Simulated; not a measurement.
# Abstraction of H: GeH3Cl + SiH3Te → GeH2Cl + SiH3(TeH)

Species: GeH3Cl (chlorogermane) `[Cl][GeH3]`, singlet; SiH3Te `[SiH3][Te]`, doublet; GeH2Cl `[Cl][GeH2]`, doublet; SiH3(TeH), singlet. A radical takes H: the energy is the difference in strength between the Ge–H bond broken and the Te–H bond made.

Shapes, held fixed at every level: PBE0-D4/def2-TZVP. Programs: an electronic-structure code. The zero-point and thermal change to 298 K, harmonic and unscaled (PBE0-D4/def2-TZVP), is -4.2 kJ/mol.

(1) Estimate ΔH(298 K) of this reaction.

Answers

(1) The highest level, CCSD(T)/def2-TZVPP, gives ΔH(298 K) = +61.9 kJ/mol; the levels span +42.6 to +85.8. The column of differences is taken from that level and isn't an error. No measured value is set beside it here. Open shells run unrestricted. For atoms past krypton def2 sets carry core potentials with scalar relativity. Relativity is left out for Ge. Outer-core shells of Ge, Te are correlated in most correlated rows, in sets that cover them unevenly. Core time is wall time times threads, on shared x86 and Arm servers, and rough.

```
               level                   kind  ΔH(298 K) (kJ/mol)  less CCSD(T)/def2-TZVPP core time (sum over the molecules)
        MP2/def2-SVP    perturbation theory               +69.6                     +7.7                                  –
         HF/def2-SVP           Hartree–Fock               +85.8                    +23.9                                  –
   PBE-D4/def2-TZVPP                    GGA               +42.6                    -19.3                               24 s
r2SCAN-D4/def2-TZVPP               meta-GGA               +51.6                    -10.3                               76 s
   B2PLYP/def2-TZVPP          double hybrid               +58.0                     -3.9                               40 s
    CCSD(T)/def2-SVP  coupled cluster or CI               +69.1                     +7.2                               16 s
  CCSD(T)/def2-TZVPP  coupled cluster or CI               +61.9                      0.0                            1.8 min
```

Time and hardware: 24 timed runs behind this (inputs of 4 to 6 atoms) took 0.7 to 80 s of wall time each (median 4.7 s), on 2 threads of AMD EPYC 7R13 (where recorded), plus one NVIDIA H100 GPU for one of the runs. Among them: CCSD(T)/def2-SVP single point (4 runs), 0.7 to 3.5 s each on 2 threads; PBE-D4/def2-TZVPP single point (4 runs), 1 to 6.5 s each on 2 threads; CCSD(T)/def2-TZVPP single point (4 runs), 4.3 to 27 s each on 2 threads, plus one NVIDIA H100 GPU for one of the runs; PBE0-D4/def2-TZVP vibrational analysis (4 runs), 14 to 80 s each on 2 threads. Each time covers all that its run computed. Some hosts and some GPUs were shared, and the program was a development build.
